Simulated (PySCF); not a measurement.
ThO₂, singlet: computed properties

Method: PySCF, B3LYP, basis Th Stuttgart RSC 1997 with ECP60, O def2-TZVP (scalar-relativistic core potentials, no spin–orbit coupling, density fitting).

The structure is a minimum.

```xyz
3
charge 0 multiplicity 1, angstrom
Th    0.0000    0.0000   -0.1211
O     1.6355    0.0000    0.8499
O    -1.6355    0.0000    0.8499
```

```
Point group                                                                   : C2v
Bond lengths                                                                  : Th–O 1.902 Å (×2)
Bond angles                                                                   : O–Th–O 118.6°
Principal quadrupole moments (Buckingham, traceless) about the centre of mass : -19.62, 4.06, 15.56 D Å
Principal polarisabilities                                                    : 32.5, 47.3, 57.6 bohr³
Zero-point energy                                                             : 10.4 kJ/mol
Rotational constants                                                          : 0.636, 0.197, 0.1504 cm⁻¹
Rotational symmetry number                                                    : 2
Dipole moment                                                                 : 6.81 D
Heat capacity Cp at 298.15 K                                                  : 46.7 J/(mol K)
Entropy at 298.15 K and 1 bar                                                 : 285.7 J/(mol K)
Enthalpy at 298.15 K above 0 K                                                : 12.01 kJ/mol
Lowest empty level                                                            : -2.65 eV
Highest occupied level                                                        : -6.34 eV
```

Harmonic modes (masses in u: Th 232.038, O 15.995):
```tsv
symmetry	ω (cm⁻¹)	IR (km/mol)
a1	154	36.5
b2	767	381
a1	820	117
```

In C2v the vibrations span 2a1 + b2. Here b1 is antisymmetric to the molecular plane and b2 lies in it.

Charges (e):
```csv
atom,Mulliken,Löwdin,polar tensor,Mayer order to Th1
Th1,1.32,0.68,2.19,–
"O2,3",-0.66,-0.34,-1.09,2.00
```

Mulliken populations on Th1 (electrons outside its core potential): s 4.03, p 12.00, d 11.70, f 0.94.

Formally Th is in oxidation state +4, with 0 electrons left for the f, d and s shells; the Mulliken f population is 0.94.

Only a few start shapes were tried, so a lower isomer may exist. No spin–orbit coupling is included, which matters more the heavier the element.

The final relaxation and frequency run took 47 s on 4 threads of a shared Arm Neoverse V2 host, with 149 basis functions and 10 gradients; the process peaked at 1.7 GiB.
